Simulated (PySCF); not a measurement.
B(H)3(CO) anion (CH3BO), SMILES B.[C-]#[O+] (of its parts, which are bonded in the computed structure), charge -1, multiplicity 2.

Coordinates come from a PBE-D3(BJ)/def2-SVPD optimisation. The multiplicity is an assumed one; other spin states were not compared. The isomer is the one that the SMILES or the coordinates give; other isomers of the formula were not compared.

Computed with PBE-D3(BJ)/def2-SVPD in PySCF.

Frequencies are harmonic and unscaled.

**Question.** Estimate the vibrational spectrum. (An estimate is asked for; the answer gives what the named calculation found.)

**Answer.** 
| mode | ν (cm⁻¹) | IR (km/mol) | moving atoms (share of kinetic energy) |
|---|---|---|---|
| 1 | 81 | 0.0 | H 56 %, C 30 %, O 14 % |
| 2 | 376 | 0.6 | C 37 %, O 29 %, H 27 % |
| 3 | 725 | 11.8 | B 41 %, H 28 %, C 17 %, O 14 % |
| 4 | 740 | 8.6 | H 65 %, B 19 %, C 14 % |
| 5 | 799 | 20.5 | H 52 %, C 25 %, B 22 % |
| 6 | 1020 | 4.1 | H 79 %, B 21 % |
| 7 | 1074 | 29.1 | H 91 %, B 8 % |
| 8 | 1075 | 1.9 | H 95 % |
| 9 | 1758 | 379.7 | C 60 %, O 40 % |
| 10 | 2238 | 201.1 | H 95 % |
| 11 | 2313 | 193.2 | H 92 %, B 8 % |
| 12 | 2325 | 209.2 | H 90 %, B 10 % |
